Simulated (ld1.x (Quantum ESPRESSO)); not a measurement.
Cutoff test, Np, TM semilocal

- Element: Np
- Generator: ld1.x (Quantum ESPRESSO) 7.5
- Type: norm-conserving Troullier–Martins (semilocal form)
- Functional: LDA (PZ)
- Relativity: scalar-relativistic
- Frozen core: [Xe] 4f14 5d10 6s2
- Valence charge: 13
- Reference configuration: 5f4 6p6 6d1 7s1.5 7p0 (charge +0.5)
- Partial waves: 7s (bound): rc 2.65 bohr; 6p (bound): rc 2.40 bohr; 5f (bound): rc 1.00 bohr; 6d (bound): rc 2.25 bohr
- Local potential: the d channel
- Core correction: a·sin(br)/r model core, default radius (core density twice the valence density)

The pseudo-atom Hamiltonian at the reference potential is diagonalised in spherical Bessel functions j_l(qr) that vanish at 20 bohr, with q² up to the cutoff. All-electron valence levels (Ry): 7s -0.5164, 6p -1.9927, 7p -0.2411, 5f -0.5429, 6d -0.3796.

Problem. How do the lowest levels (Ry) of each channel move with the cutoff, and are there ghosts?

Solution.

```tsv
cutoff (Ry)	s #1	s #2	p #1	p #2	f #1	d #1	Σ f·Δε (mRy)
8	-0.5073	-0.0963	-1.9728	-0.2433	0.0152	-0.3744	2369.9
18	-0.5154	-0.0992	-1.9890	-0.2466	0.0140	-0.3792	2250.9
30	-0.5159	-0.0993	-1.9923	-0.2471	0.0093	-0.3796	2211.0
50	-0.5163	-0.0994	-1.9927	-0.2471	-0.1695	-0.3796	1492.6
80	-0.5163	-0.0994	-1.9927	-0.2471	-0.4207	-0.3796	487.5
120	-0.5164	-0.0994	-1.9927	-0.2471	-0.5181	-0.3796	98.0
180	-0.5164	-0.0994	-1.9927	-0.2471	-0.5412	-0.3796	5.8
300	-0.5164	-0.0994	-1.9927	-0.2471	-0.5426	-0.3796	0.1
400	-0.5164	-0.0994	-1.9927	-0.2471	-0.5426	-0.3796	0.0
```

Result: no extra level below or beside the all-electron valence levels (s, p, f, d tested); the semilocal form is local in each channel, so this says nothing of the separable form that plane-wave codes build from it; 10 mRy is reached at 180 Ry and 1 mRy at 230 Ry.

1 of 9 tests not solved or not reliable.

Timing: the run behind this took 2.4 s of wall time on one thread (processor not recorded).
